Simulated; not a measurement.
# Nudged elastic band run: C3H12NPSi

input.yaml

```yaml
crystal:
  periodic: [false, false, false]
  atoms:
    - { symbol: C, position_ang: [0.759496, -0.604366, 1.659054] }
    - { symbol: C, position_ang: [0.688651, 0.081017, 0.258106] }
    - { symbol: C, position_ang: [1.773151, -0.510596, -0.696859] }
    - { symbol: Si, position_ang: [-1.040733, -0.067902, -0.539461] }
    - { symbol: "N", position_ang: [-0.858991, 0.550608, -2.229138] }
    - { symbol: P, position_ang: [-2.668269, 0.916484, 0.664833] }
    - { symbol: H, position_ang: [0.02239, -0.169309, 2.361427] }
    - { symbol: H, position_ang: [0.556626, -1.689644, 1.578875] }
    - { symbol: H, position_ang: [1.765918, -0.481613, 2.103978] }
    - { symbol: H, position_ang: [0.917593, 1.158545, 0.401525] }
    - { symbol: H, position_ang: [1.697346, -0.053838, -1.702352] }
    - { symbol: H, position_ang: [1.642908, -1.603745, -0.809172] }
    - { symbol: H, position_ang: [2.790874, -0.327569, -0.300125] }
    - { symbol: H, position_ang: [-1.38228, -1.47964, -0.682693] }
    - { symbol: H, position_ang: [-0.773749, 1.611958, -2.171277] }
    - { symbol: H, position_ang: [-1.80995, 0.443541, -2.699356] }
    - { symbol: H, position_ang: [-1.836158, 2.016789, 1.011477] }
    - { symbol: H, position_ang: [-2.28222, 0.220582, 1.843159] }
magnetization:
  spin_polarized: true
basis:
  gaussian: { orbitals: STO-3G }
hamiltonian:
  xc: pbe
neb:
  order_check: false
  images: 9
  f_tol: 0.05
  max_iterations: 14
  final_atoms:
    - { symbol: C, position_ang: [0.93333025, -0.46147513, 1.74294962] }
    - { symbol: C, position_ang: [0.61734208, -0.11383205, 0.25324951] }
    - { symbol: C, position_ang: [1.69655457, -0.78827931, -0.65613347] }
    - { symbol: Si, position_ang: [-1.20125754, -0.7163423, -0.21968319] }
    - { symbol: "N", position_ang: [-1.12164072, 0.42770103, -1.90978383] }
    - { symbol: P, position_ang: [-2.22084593, 1.1917416, 0.57505816] }
    - { symbol: H, position_ang: [0.23140841, 0.04877879, 2.43079761] }
    - { symbol: H, position_ang: [0.84703714, -1.55104244, 1.92093728] }
    - { symbol: H, position_ang: [1.96119343, -0.15758744, 2.02583738] }
    - { symbol: H, position_ang: [0.74368263, 0.98694302, 0.14447322] }
    - { symbol: H, position_ang: [1.55339083, -0.53918558, -1.72719387] }
    - { symbol: H, position_ang: [1.65281373, -1.89099951, -0.56662094] }
    - { symbol: H, position_ang: [2.72318086, -0.47103125, -0.38143422] }
    - { symbol: H, position_ang: [-0.16605759, 0.68700379, -2.28920263] }
    - { symbol: H, position_ang: [-1.58610511, 1.31989138, -1.5090724] }
    - { symbol: H, position_ang: [-1.69253608, 0.10360128, -2.74130736] }
    - { symbol: H, position_ang: [-1.609524, 1.314298, 1.84533605] }
    - { symbol: H, position_ang: [-3.39936395, 0.62111811, 1.1137941] }
  initial_path:
    images:
      - { positions_ang: [[0.759496, -0.604366, 1.659054], [0.688651, 0.081017, 0.258106], [1.773151, -0.510596, -0.696859], [-1.040733, -0.067902, -0.539461], [-0.858991, 0.550608, -2.229138], [-2.668269, 0.916484, 0.664833], [0.02239, -0.169309, 2.361427], [0.556626, -1.689644, 1.578875], [1.765918, -0.481613, 2.103978], [0.917593, 1.158545, 0.401525], [1.697346, -0.053838, -1.702352], [1.642908, -1.603745, -0.809172], [2.790874, -0.327569, -0.300125], [-1.38228, -1.47964, -0.682693], [-0.773749, 1.611958, -2.171277], [-1.80995, 0.443541, -2.699356], [-1.836158, 2.016789, 1.011477], [-2.28222, 0.220582, 1.843159]] }
      - { positions_ang: [[0.77400478, -0.61377242, 1.66468035], [0.68372407, 0.06135783, 0.25882274], [1.77076316, -0.52612705, -0.68227255], [-1.02735671, -0.09631997, -0.53389243], [-0.91196596, 0.5306696, -2.19880154], [-2.6470095, 0.92170332, 0.65490313], [0.03530296, -0.16597446, 2.36221704], [0.57518399, -1.68629078, 1.59591629], [1.77001927, -0.46701522, 2.10936299], [0.90370106, 1.14044861, 0.39519732], [1.71715127, -0.06851033, -1.67866435], [1.6558699, -1.61563559, -0.79306367], [2.77731162, -0.33733724, -0.27397052], [-1.30944689, -1.34492237, -0.88386368], [-0.83155822, 1.58090037, -2.13503568], [-1.85535815, 0.415721, -2.64728063], [-1.82193668, 2.03399685, 0.98332532], [-2.29579699, 0.24840984, 1.85442086]] }
      - { positions_ang: [[0.78851355, -0.62317884, 1.67030671], [0.67879715, 0.04169865, 0.25953948], [1.76837532, -0.5416581, -0.66768609], [-1.01398042, -0.12473794, -0.52832385], [-0.96494092, 0.5107312, -2.16846508], [-2.62575, 0.92692264, 0.64497326], [0.04821593, -0.16263992, 2.36300707], [0.59374198, -1.68293755, 1.61295758], [1.77412053, -0.45241743, 2.11474798], [0.88980913, 1.12235221, 0.38886963], [1.73695655, -0.08318267, -1.6549767], [1.66883181, -1.62752618, -0.77695534], [2.76374924, -0.34710547, -0.24781603], [-1.23661377, -1.21020473, -1.08503437], [-0.88936744, 1.54984273, -2.09879435], [-1.90076629, 0.38790099, -2.59520527], [-1.80771536, 2.0512047, 0.95517364], [-2.30937399, 0.27623768, 1.86568273]] }
      - { positions_ang: [[0.80302233, -0.63258526, 1.67593306], [0.67387022, 0.02203948, 0.26025622], [1.76598748, -0.55718915, -0.65309964], [-1.00060412, -0.1531559, -0.52275528], [-1.01791588, 0.49079281, -2.13812862], [-2.60449049, 0.93214196, 0.63504339], [0.06112889, -0.15930537, 2.36379711], [0.61229996, -1.67958433, 1.62999887], [1.7782218, -0.43781965, 2.12013297], [0.87591719, 1.10425582, 0.38254195], [1.75676182, -0.097855, -1.63128905], [1.68179371, -1.63941676, -0.76084701], [2.75018686, -0.35687371, -0.22166155], [-1.16378066, -1.0754871, -1.28620505], [-0.94717665, 1.5187851, -2.06255303], [-1.94617444, 0.36008099, -2.5431299], [-1.79349405, 2.06841255, 0.92702195], [-2.32295098, 0.30406552, 1.87694459]] }
      - { positions_ang: [[0.8175311, -0.64199168, 1.68155941], [0.6689433, 0.00238031, 0.26097296], [1.76359965, -0.57272019, -0.63851319], [-0.98722783, -0.18157387, -0.5171867], [-1.07089084, 0.47085441, -2.10779216], [-2.58323099, 0.93736128, 0.62511353], [0.07404186, -0.15597083, 2.36458715], [0.63085795, -1.67623111, 1.64704016], [1.78232307, -0.42322187, 2.12551797], [0.86202525, 1.08615943, 0.37621426], [1.77656709, -0.11252734, -1.6076014], [1.69475561, -1.65130735, -0.74473868], [2.73662449, -0.36664194, -0.19550706], [-1.09094755, -0.94076946, -1.48737574], [-1.00498587, 1.48772747, -2.0263117], [-1.99158258, 0.33226098, -2.49105453], [-1.77927273, 2.08562041, 0.89887027], [-2.33652797, 0.33189336, 1.88820645]] }
      - { positions_ang: [[0.83203988, -0.65139809, 1.68718577], [0.66401637, -0.01727886, 0.26168971], [1.76121181, -0.58825124, -0.62392673], [-0.97385154, -0.20999184, -0.51161813], [-1.1238658, 0.45091601, -2.07745569], [-2.56197149, 0.94258061, 0.61518366], [0.08695482, -0.15263629, 2.36537718], [0.64941594, -1.67287788, 1.66408144], [1.78642433, -0.40862408, 2.13090296], [0.84813332, 1.06806303, 0.36988658], [1.79637237, -0.12719967, -1.58391375], [1.70771751, -1.66319794, -0.72863035], [2.72306211, -0.37641018, -0.16935258], [-1.01811444, -0.80605183, -1.68854642], [-1.06279509, 1.45666983, -1.99007038], [-2.03699073, 0.30444098, -2.43897916], [-1.76505141, 2.10282826, 0.87071859], [-2.35010497, 0.3597212, 1.89946832]] }
      - { positions_ang: [[0.85229795, -0.6134135, 1.69833854], [0.65468151, -0.0365895, 0.26000167], [1.74828036, -0.62825686, -0.63036808], [-1.01933274, -0.31126193, -0.45323114], [-1.12342078, 0.44627301, -2.04392132], [-2.49374638, 0.9924128, 0.60715856], [0.11584554, -0.11235327, 2.37846127], [0.68894018, -1.64851079, 1.71545261], [1.82137815, -0.35841675, 2.10988984], [0.82724318, 1.05183903, 0.32480391], [1.74777606, -0.20959685, -1.61256978], [1.69673676, -1.70875825, -0.69622847], [2.72308586, -0.39533439, -0.21176891], [-0.84770307, -0.50744071, -1.80867766], [-1.16745709, 1.42931414, -1.89387078], [-1.9680998, 0.26427304, -2.4994448], [-1.73394593, 1.94512221, 1.06564208], [-2.55995676, 0.41200058, 1.74233347]] }
      - { positions_ang: [[0.87255603, -0.57542891, 1.70949131], [0.64534665, -0.05590014, 0.25831363], [1.73534891, -0.66826247, -0.63680943], [-1.06481394, -0.41253202, -0.39484415], [-1.12297577, 0.44163002, -2.01038695], [-2.42552127, 1.042245, 0.59913346], [0.14473626, -0.07207026, 2.39154535], [0.72846442, -1.6241437, 1.76682378], [1.85633197, -0.30820942, 2.08887673], [0.80635304, 1.03561503, 0.27972123], [1.69917975, -0.29199404, -1.6412258], [1.685756, -1.75431857, -0.66382659], [2.72310961, -0.41425861, -0.25418523], [-0.6772917, -0.20882958, -1.92880891], [-1.2721191, 1.40195845, -1.79767119], [-1.89920887, 0.2241051, -2.55991044], [-1.70284045, 1.78741615, 1.26056557], [-2.76980856, 0.46427996, 1.58519863]] }
      - { positions_ang: [[0.8928141, -0.53744432, 1.72064408], [0.63601179, -0.07521078, 0.25662559], [1.72241747, -0.70826808, -0.64325078], [-1.11029514, -0.51380212, -0.33645716], [-1.12253075, 0.43698702, -1.97685258], [-2.35729616, 1.0920772, 0.59110836], [0.17362698, -0.03178724, 2.40462944], [0.76798866, -1.59977662, 1.81819495], [1.89128579, -0.2580021, 2.06786361], [0.7854629, 1.01939103, 0.23463856], [1.65058344, -0.37439122, -1.66988182], [1.67477524, -1.79987888, -0.63142471], [2.72313336, -0.43318282, -0.29660156], [-0.50688033, 0.08978154, -2.04894015], [-1.3767811, 1.37460276, -1.70147159], [-1.83031794, 0.18393716, -2.62037608], [-1.67173497, 1.6297101, 1.45548906], [-2.97966036, 0.51655934, 1.42806378]] }
      - { positions_ang: [[0.91307218, -0.49945972, 1.73179685], [0.62667693, -0.09452141, 0.25493755], [1.70948602, -0.74827369, -0.64969213], [-1.15577634, -0.61507221, -0.27807018], [-1.12208573, 0.43234402, -1.94331821], [-2.28907104, 1.1419094, 0.58308326], [0.20251769, 0.00849577, 2.41771352], [0.8075129, -1.57540953, 1.86956611], [1.92623961, -0.20779477, 2.0468505], [0.76457277, 1.00316703, 0.18955589], [1.60198714, -0.4567884, -1.69853784], [1.66379449, -1.84543919, -0.59902283], [2.72315711, -0.45210703, -0.33901789], [-0.33646896, 0.38839267, -2.16907139], [-1.4814431, 1.34724707, -1.605272], [-1.76142701, 0.14376922, -2.68084172], [-1.64062948, 1.47200405, 1.65041256], [-3.18951215, 0.56883872, 1.27092894]] }
      - { positions_ang: [[0.93333025, -0.46147513, 1.74294962], [0.61734208, -0.11383205, 0.25324951], [1.69655457, -0.78827931, -0.65613347], [-1.20125754, -0.7163423, -0.21968319], [-1.12164072, 0.42770103, -1.90978383], [-2.22084593, 1.1917416, 0.57505816], [0.23140841, 0.04877879, 2.43079761], [0.84703714, -1.55104244, 1.92093728], [1.96119343, -0.15758744, 2.02583738], [0.74368263, 0.98694302, 0.14447322], [1.55339083, -0.53918558, -1.72719387], [1.65281373, -1.89099951, -0.56662094], [2.72318086, -0.47103125, -0.38143422], [-0.16605759, 0.68700379, -2.28920263], [-1.58610511, 1.31989138, -1.5090724], [-1.69253608, 0.10360128, -2.74130736], [-1.609524, 1.314298, 1.84533605], [-3.39936395, 0.62111811, 1.1137941]] }
```

Command:

```bash
$ dft run input.yaml --threads 1 --pin off --max-ram 2048MiB --backend cpu --events-out ev --progress --plain --runs-dir out
```

Output, in part (warnings, iteration lines):

```
NEB end point (image 0): max|allowed force component| = 1.772e-2 eV/Å (the criterion of neb.relax_end_points is 1.000e-2)
NEB end point (image 10): max|allowed force component| = 5.129e-3 eV/Å (the criterion of neb.relax_end_points is 1.000e-2)
NEB iter   1: max|band force component| = 4.153e1 eV/Å  barrier→ = 10.8830 eV  barrier← = 9.0074 eV  Δτ_max = 0.2000 Å  (276 SCF iters)
NEB iter   2: max|band force component| = 3.499e0 eV/Å  barrier→ = 4.3802 eV  barrier← = 2.5046 eV  Δτ_max = 0.2000 Å  (240 SCF iters)
NEB iter   3: max|band force component| = 1.826e0 eV/Å  barrier→ = 3.6792 eV  barrier← = 1.8036 eV  Δτ_max = 0.2000 Å  (231 SCF iters)
NEB iter   4: max|band force component| = 1.766e0 eV/Å  barrier→ = 3.2803 eV  barrier← = 1.4047 eV  Δτ_max = 0.2000 Å  (232 SCF iters)
NEB iter   5: max|band force component| = 1.874e0 eV/Å  barrier→ = 3.1501 eV  barrier← = 1.2745 eV  Δτ_max = 0.1011 Å  (234 SCF iters)
NEB iter   6: max|band force component| = 1.089e0 eV/Å  barrier→ = 3.2602 eV  barrier← = 1.3846 eV  Δτ_max = 0.1007 Å  (229 SCF iters)
NEB iter   7: max|band force component| = 6.309e-1 eV/Å  barrier→ = 3.3194 eV  barrier← = 1.4438 eV  Δτ_max = 0.1003 Å  (231 SCF iters)
NEB iter   8: max|band force component| = 6.492e-1 eV/Å  barrier→ = 3.2504 eV  barrier← = 1.3748 eV  Δτ_max = 0.0503 Å  (228 SCF iters)
NEB iter   9: max|band force component| = 6.481e-1 eV/Å  barrier→ = 3.1956 eV  barrier← = 1.3200 eV  CI = image 5  Δτ_max = 0.0504 Å  (226 SCF iters)
NEB iter  10: max|band force component| = 3.705e-1 eV/Å  barrier→ = 3.2221 eV  barrier← = 1.3465 eV  CI = image 5  Δτ_max = 0.1006 Å  (225 SCF iters)
NEB iter  11: max|band force component| = 4.321e-1 eV/Å  barrier→ = 3.2039 eV  barrier← = 1.3283 eV  CI = image 5  Δτ_max = 0.0500 Å  (225 SCF iters)
NEB iter  12: max|band force component| = 3.553e-1 eV/Å  barrier→ = 3.1904 eV  barrier← = 1.3148 eV  CI = image 5  Δτ_max = 0.0997 Å  (229 SCF iters)
NEB iter  13: max|band force component| = 2.393e-1 eV/Å  barrier→ = 3.1789 eV  barrier← = 1.3033 eV  CI = image 5  Δτ_max = 0.0954 Å  (225 SCF iters)
NEB iter  14: max|band force component| = 1.941e-1 eV/Å  barrier→ = 3.1708 eV  barrier← = 1.2952 eV  CI = image 5  Δτ_max = 0.0759 Å  (219 SCF iters)
Error: NEB band did not converge after 14 iterations: max|band force component| = 1.94e-1 eV/Å (threshold 5.0e-2); raise `neb.max_iterations` in a new run, which can start from the last band evaluated (`neb.initial_path`, with `crystal.atoms` and `neb.final_atoms` set to its first and last images), …
```

It did not converge within its limit. The band didn't meet its force threshold, so its energies are provisional: the largest band force was still 0.19 eV/Å, and over the last iterations the top moved between 3.17 and 3.19 eV. The orbitals stay closed-shell, which can raise the energy where a bond breaks towards radicals; this wasn't checked here. Limits of this set-up: minimal basis.

Final band (atoms are numbered from 1 in the order of the input):

| image | path coordinate (Å) | energy (kJ/mol) | Si4–H14 (Å) | N5–H14 (Å) |
| --- | --- | --- | --- | --- |
| 0 | 0.00 | 0.0 | 1.46 | 2.61 |
| 1 | 0.63 | 0.1 | 1.46 | 2.60 |
| 2 | 1.25 | 1.6 | 1.46 | 2.59 |
| 3 | 1.88 | 30.4 | 1.46 | 2.38 |
| 4 | 2.51 | 171.2 | 1.47 | 1.93 |
| 5 | 3.13 | 305.9 | 1.62 | 1.36 |
| 6 | 3.98 | 208.7 | 2.37 | 1.06 |
| 7 | 4.84 | 186.7 | 2.67 | 1.06 |
| 8 | 5.69 | 184.5 | 2.65 | 1.06 |
| 9 | 6.54 | 183.1 | 2.66 | 1.06 |
| 10 | 7.40 | 181.0 | 2.71 | 1.06 |

The run took 13 min on 1 thread of Arm Neoverse V2, with other jobs on the host, peak memory 0.14 GiB.
